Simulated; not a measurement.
A nudged elastic band was laid between two geometries of H$_{4}$InNO (7 atoms, charge 0, multiplicity 1).

Method: RKS PBE0-D4/def2-mTZVP.

| Quantity | Value |
| --- | --- |
| movable images | 5 |
| climbing image | yes |
| spring | 5.0 eV/Å² |
| optimiser | quadratic models (default) |
| start path | through a guess of the saddle point |
| force threshold | 0.03 eV/Å |
| iteration limit | 60 |
| end points | relaxed |

First end point:

```xyz
7
Properties=species:S:1:pos:R:3
N -0.924 0.743 -0.957
In 0.085 0.066 0.649
O 1.526 -1.164 0.000
H -0.843 0.221 -1.819
H -1.863 1.102 -0.858
H -0.089 0.514 2.290
H 2.108 -1.482 0.697
```

Last end point:

```xyz
7
Properties=species:S:1:pos:R:3
N -1.141 0.465 -0.895
In 0.095 0.074 0.647
O 1.509 -1.190 0.006
H -1.713 1.297 -0.902
H -0.811 0.267 -1.830
H -0.047 0.574 2.276
H 2.108 -1.488 0.697
```

(1) Which bonds break or form, and what moves?

(2) What energy profile does the band end with?

(3) What is the geometry of the highest image?

(4) What are the harmonic wavenumbers there?

## Answers

(1) No bond is made or broken. The dihedral H4–N1–In2–O3 goes from 19 to -158°. The two ends are copies of one structure, up to a mirror image or an exchange of like atoms.

(2) The forces met the threshold. The highest image is number 3 of 0 to 6, 6.8 kcal/mol above the ends, which have the same energy within 2 meV. A vibrational analysis at the climbing image gives one clearly imaginary mode, 302i cm⁻¹: a first-order saddle point.

```json
{"image": "0", "path coordinate (Å)": "0.00", "energy (kcal/mol)": "0.0", "dihedral H4–N1–In2–O3 (°)": "19"}
{"image": "1", "path coordinate (Å)": "0.60", "energy (kcal/mol)": "1.8", "dihedral H4–N1–In2–O3 (°)": "53"}
{"image": "2", "path coordinate (Å)": "1.20", "energy (kcal/mol)": "5.2", "dihedral H4–N1–In2–O3 (°)": "89"}
{"image": "3", "path coordinate (Å)": "1.79", "energy (kcal/mol)": "6.8", "dihedral H4–N1–In2–O3 (°)": "121"}
{"image": "4", "path coordinate (Å)": "2.39", "energy (kcal/mol)": "5.2", "dihedral H4–N1–In2–O3 (°)": "149"}
{"image": "5", "path coordinate (Å)": "2.99", "energy (kcal/mol)": "1.7", "dihedral H4–N1–In2–O3 (°)": "175"}
{"image": "6", "path coordinate (Å)": "3.59", "energy (kcal/mol)": "0.0", "dihedral H4–N1–In2–O3 (°)": "-158"}
```

(3) 
```xyz
7
Properties=species:S:1:pos:R:3
N -0.912 0.530 -1.177
In 0.068 -0.049 0.536
O 1.770 -0.980 0.051
H -1.841 0.121 -1.237
H -1.058 1.536 -1.207
H -0.299 0.117 2.214
H 2.271 -1.274 0.819
```

(4) 302i, 150, 343, 403, 459, 558, 594, 627, 828, 831, 1628, 1807, 3505, 3592, 3880 cm⁻¹.

The run took 3.2 min on 1 CPU thread of a shared host.
